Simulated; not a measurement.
Fm LXXII, configuration [Ne] 3s2 3p5.5 3d10 4s1 4d0.5 (fractional occupations, a model configuration). All-electron calculation, Dirac Kohn-Sham, PBE, spin-unpolarised, spherical densities, finite nucleus; open shells fill j = l - 1/2 first; Fermi nuclear charge, rms radius 5.89 fm (estimated from 0.836 A^(1/3) + 0.57 fm). Program: a radial shooting solver on a logarithmic mesh with Libxc functionals.

Spin-orbit splittings of the eigenvalues, e(l+1/2) - e(l-1/2), with zeta = 2 splitting/(2l+1) and mean radii in bohr:

shell  occ.  splitting (eV)  zeta (eV)  <r> j=l-1/2  <r> j=l+1/2
2p        6            5885       3923      0.03938      0.05068
3p      5.5            1454      969.1       0.1182       0.1369
3d       10           286.0      114.4       0.1171       0.1224
4d      0.5           106.2      42.47       0.2544       0.2612

Timing: the run behind this took 0.12 s (wall time) on one thread of Arm Neoverse N1. The host was shared, so the time is rough.
